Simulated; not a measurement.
Task: The mean radii <r> (bohr) of the occupied orbitals of an atom or ion are listed with their occupations. Method: scalar-relativistic Kohn-Sham, PW91, spin-polarised, spherical densities, point nucleus; computed with a radial shooting solver on a logarithmic mesh with Libxc functionals.

orbital  occ.      <r>
1s down     1  0.01298
1s up       1  0.01298
2s up       1  0.05451
2s down     1  0.05451
2p up       3  0.05131
2p down     3  0.05131
3s up       1   0.1408
3s down     1   0.1408
3p up       3   0.1459
3p down     3   0.1459
3d up       5   0.1329
3d down     5   0.1329
4s up       1   0.3038
4s down     1   0.3038
4p up       3   0.3288
4p down     3   0.3288
4d up       5   0.3406
4d down     5   0.3405
4f up       7   0.3339
4f down     7   0.3338
5s up       1   0.6262
5s down     1   0.6247
5p up       3   0.7071
5p down     3   0.7049
5d up       5   0.8237
5d down     5   0.8212
6s up       1    1.363
6s down     1    1.376
6p up       3    1.670
6p down     3    1.698
5f up       6    1.232

Name the element and its charge. Open shells, if any, are filled with parallel spins first.

Result: Z = 95, americium, charge +3: Am3+ in [Rn] 5f6. The 1s radius gives Z: for a bare nucleus <r> = (2 gamma + 1)/(2Z) with gamma = sqrt(1 - (Z/c)^2), 0.01285 bohr for Z = 95, and screening makes it slightly larger (0.01298 here). The occupations add up to 92, and the charge is Z minus that.

The run behind this took 0.51 s on one thread (processor not recorded).
